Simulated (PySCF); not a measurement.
C3H11NSi2.
Numbering: `[NH2:1][CH2:2][SiH:3]1[CH2:4][SiH2:5][CH2:6]1`

Cartesian coordinates in Å at the PBE0-D3(BJ)/def2-SVP level; atoms count from 1:
```xyz
17
C3H11NSi2 angstrom
N      1.4677   -1.3374    0.7435
C      1.8761    0.0209    0.4131
Si     0.3119    1.0185    0.0481
C     -0.7224    0.1388   -1.2856
Si    -1.9205   -0.3832    0.0960
C     -1.0273    0.7169    1.3736
H      2.2642   -1.9689    0.7917
H      1.0227   -1.3666    1.6583
H      2.5237    0.5260    1.1615
H      2.4549    0.0031   -0.5272
H      0.6387    2.4584   -0.2136
H     -0.1921   -0.6859   -1.7844
H     -1.1719    0.7940   -2.0475
H     -1.8898   -1.8410    0.4213
H     -3.3426    0.0249   -0.1426
H     -1.6100    1.6195    1.6184
H     -0.7077    0.2570    2.3209
```

Probes without a nucleus sit at each ring's centroid and 1 Å off its mean plane on both sides; NICS is minus the shielding there, NICSzz its component along the normal. Level: GIAO PBE0/pcSseg-1 (PySCF, non-relativistic, gas phase) on the PBE0-D3(BJ)/def2-SVP geometry, one conformer.

Ring bond lengths (Å), with Mayer bond orders in brackets: Si3–C4 1.903 (0.91), C4–Si5 1.902 (0.92), Si5–C6 1.908 (0.91), C6–Si3 1.908 (0.91).

Question: Give the NICS values of each ring in ppm.

Answer: 
```
         ring                                                type  NICS(0)  NICS(1), two faces  NICS(1)zz, two faces  rms pucker (Å)  centre to ring atoms, mean (Å)
Si3–C4–Si5–C6  4-membered ring with 2 Si; formal bonds all single     -1.4         -1.5 / -1.6             3.6 / 0.6            0.07                            1.35
```

Question: What do they say, and how far can they be read as aromaticity?

Answer: 
- Si3–C4–Si5–C6: mean NICS(1)zz 2.1 ppm, near zero. Si3, C4, Si5, C6 have four or more neighbours, and the NICS criterion for π rings isn't applied. The two faces differ by 3.0 ppm, so no symmetry operation interchanges them.

Question: At the first NICS(1) probe listed for ring Si3–C4–Si5–C6, 1 Å off the ring, what do the in-plane components average?

Answer: The isotropic value is a third of the trace: (3 × -1.5 − (3.6))/2 = -4.0 ppm.

Question: What are the shieldings of the ring atoms and their hydrogens in the same run (means over atoms taken as equivalent)?

Answer: 
```json
{"atoms": "Si3", "environment": "SiH silicon", "σ isotropic (ppm)": "353.2", "principal values of the symmetric part, first atom (ppm)": "309.2, 359.6, 390.7"}
{"atoms": "C4 (×2)", "environment": "sp3 carbon bound to silicon", "σ isotropic (ppm)": "192.7", "principal values of the symmetric part, first atom (ppm)": "179.4, 192.8, 204.1"}
{"atoms": "Si5", "environment": "SiH2 silicon", "σ isotropic (ppm)": "384.1", "principal values of the symmetric part, first atom (ppm)": "351.9, 369.8, 430.5"}
{"atoms": "H11", "environment": "Si–H hydrogen", "σ isotropic (ppm)": "26.06", "principal values of the symmetric part, first atom (ppm)": "23.4, 23.5, 31.4"}
{"atoms": "H12 (×2)", "environment": "methylene hydrogen", "σ isotropic (ppm)": "30.87", "principal values of the symmetric part, first atom (ppm)": "25.7, 28.6, 37.3"}
{"atoms": "H13 (×2)", "environment": "methylene hydrogen", "σ isotropic (ppm)": "30.80", "principal values of the symmetric part, first atom (ppm)": "26.6, 27.6, 38.3"}
{"atoms": "H14", "environment": "Si–H hydrogen", "σ isotropic (ppm)": "26.35", "principal values of the symmetric part, first atom (ppm)": "23.9, 24.1, 31.0"}
{"atoms": "H15", "environment": "Si–H hydrogen", "σ isotropic (ppm)": "26.26", "principal values of the symmetric part, first atom (ppm)": "22.6, 24.2, 31.9"}
```

Question: How do the values depend on the level or the medium?

Answer: 
```json
{"level": "PBE0/pcSseg-1, gas", "NICS(0), Si3–C4–Si5–C6": "-1.4", "mean NICS(1)zz, Si3–C4–Si5–C6": "2.1"}
{"level": "mPW1PW91/pcSseg-1, gas", "NICS(0), Si3–C4–Si5–C6": "-1.5", "mean NICS(1)zz, Si3–C4–Si5–C6": "2.0"}
{"level": "PBE0/pcSseg-1, IEF-PCM acetone", "NICS(0), Si3–C4–Si5–C6": "-1.5", "mean NICS(1)zz, Si3–C4–Si5–C6": "2.1"}
{"level": "PBE0/pcSseg-1, IEF-PCM chloroform", "NICS(0), Si3–C4–Si5–C6": "-1.4", "mean NICS(1)zz, Si3–C4–Si5–C6": "2.1"}
```

The geometry is the same throughout; the continuum's cavity takes Bondi-type radii × 1.2.

Hardware: Arm Neoverse N1, one thread, shared host. Cost: 34 s, 0.83 GiB resident at most. This is the whole shielding run at PBE0/pcSseg-1, SCF included.
